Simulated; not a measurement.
Correlation energies from several functionals, in hartree. Species: Rb [Kr] 5s1; Cn [Rn] 5f14 6d10 7s2. Calculated with a radial shooting solver on a logarithmic mesh with Libxc functionals: non-relativistic Kohn-Sham, LDA (Slater exchange, Perdew-Wang correlation), spin-polarised, spherical densities, point nucleus. Every spin shell is full or empty, so the densities are truly spherical. Functionals are evaluated on that one density, not self-consistently.

\begin{tabular}{lrr}
functional & Rb & Cn \\ \hline
PW92 & -3.3448 & -12.205 \\
Chachiyo & -3.2971 & -12.085 \\
PBE & -1.7976 & -7.4196 \\
PBEsol & -2.0546 & -8.2423 \\
P86 & -2.0484 & -8.2934 \\
PW91 & -1.9498 & -7.9240 \\
AM05 & -3.0920 & -11.581 \\
OP (B88) & -1.7205 & -6.1751 \\
Tao-Mo & -1.7182 & -7.2912 \\
\end{tabular}

Of two timed runs behind this, the shorter took 0.54 s of wall time and the longer 0.87 s, on one thread (processor not recorded).
